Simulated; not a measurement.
Results of a calculation; reference values are marked as such.
Species: the manganese ion Mn3+. Configuration: [Ar] 3d3.75 4s0.25 (fractional occupations, a model configuration).

Level of theory: scalar-relativistic Kohn-Sham, BLYP, spin-polarised, spherical densities, finite nucleus; open shells are filled with parallel spins first; Fermi nuclear charge, rms radius 3.7057 fm (a radial shooting solver on a logarithmic mesh with Libxc functionals).

Energy parts (hartree):
| part | energy |
|---|---|
| total | -1156.56161 |
| kinetic | 1169.47268 |
| electron-nucleus | -2730.00355 |
| Hartree | 455.32522 |
| exchange-correlation | -51.35595 |

Orbitals (lengths in bohr, moments of r in powers of bohr; <r^-3> diverges for s and p1/2; r(90%) holds 90 % of the orbital's charge):
orbital  occ.  eigenvalue (hartree)  <r^-3>  r(90%)       <r^4>   <1/r>
1s up       1             -237.7757       -   0.109  0.00006399   24.93
1s down     1             -237.7753       -   0.109  0.00006399   24.93
2s up       1             -28.80476       -   0.434     0.01494   5.299
2s down     1             -28.73598       -   0.433     0.01483   5.308
2p up       3             -24.62297   418.0   0.406     0.01156   5.199
2p down     3             -24.57019   419.4   0.405     0.01144   5.207
3s up       1              -4.60030       -    1.25       1.059   1.683
3s down     1              -4.43510       -    1.26       1.086   1.674
3p up       3              -3.44062   53.80    1.35       1.432   1.555
3p down     3              -3.27993   52.85    1.37       1.496   1.543
3d up    3.75              -1.63164   4.952    1.70       3.669   1.260
3d down     0              -1.48293   4.743    1.78       4.430   1.231
4s up    0.25              -1.15964       -    3.32       51.75  0.5800
4p up       0              -0.90325   6.908    3.80       88.57  0.5069

The highest occupied level is 4s up at -31.555 eV. The configuration is held as typed, so some empty levels lie below it. Summed over all electrons, <r^2> = 14.17 bohr^2, which gives a Langevin (diamagnetic) susceptibility term of -11.2 x 10^-6 cm^3/mol. The density falls to 0.001 e/bohr^3 at r = 2.99 bohr. The electron density at the nucleus is 1.327e+04 e/bohr^3 (large components only). Spin moment in Bohr magnetons: 4.

Cost: the calculation behind this took 0.17 s of wall time on one thread (processor not recorded).
